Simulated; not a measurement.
CH4BNO, SMILES `BN=CO` at its PBE0-D4/def2-TZVP geometry, where that method's forces vanish. Charge 0, multiplicity 1.

| atom | x (Å) | y (Å) | z (Å) |
| --- | --- | --- | --- |
| B1 | -0.9963 | 0.2724 | -1.1525 |
| N2 | -0.2531 | -0.1111 | -0.0782 |
| C3 | 0.3942 | -0.4867 | 0.9075 |
| O4 | 1.5795 | 0.0130 | 1.2970 |
| H5 | -1.8047 | 1.1480 | -1.0222 |
| H6 | -0.8191 | -0.2658 | -2.2089 |
| H7 | 0.0694 | -1.2789 | 1.5819 |
| H8 | 1.8302 | 0.7092 | 0.6755 |

For each bond, give half the difference of the two atoms' forces along it (eV/Å; positive pushes the atoms apart) under PBE-D4, r2SCAN-D4, B3LYP-D4, ωB97M-V in def2-TZVPP. (Estimate.)

The calculation gave: 
| bond | length (Å) | PBE-D4 | r2SCAN-D4 | B3LYP-D4 | ωB97M-V |
| --- | --- | --- | --- | --- | --- |
| B1–N2 | 1.361 | -0.35 | -0.15 | 0.05 | 0.33 |
| B1–H5 | 1.199 | 0.04 | -0.02 | -0.10 | -0.18 |
| B1–H6 | 1.199 | 0.04 | -0.02 | -0.10 | -0.18 |
| N2–C3 | 1.238 | 0.63 | 0.23 | 0.03 | -0.12 |
| C3–O4 | 1.344 | 0.29 | 0.27 | 0.33 | 0.25 |
| C3–H7 | 1.090 | -0.14 | -0.17 | -0.19 | -0.19 |
| O4–H8 | 0.966 | 0.39 | 0.01 | -0.04 | -0.12 |

B3LYP here is the variant with VWN-RPA as its local correlation; programs differ in this.

All numbers were calculated with an electronic-structure code.

Wall-clock times of runs on this molecule (8 atoms): PBE-D4/def2-TZVPP single point, 3.1 s; PBE0-D4/def2-TZVPP single point, 3.5 s; r2SCAN-D4/def2-TZVPP single point, 6.5 s; B97M-V/def2-TZVPP single point, 11 s; PBE0-D4/def2-TZVP relaxation, 36 s; PBE0-D4/def2-TZVP vibrational analysis, 2 min. They ran on 2 threads of Arm Neoverse N1. The hosts were shared with other jobs. The program was a development build.
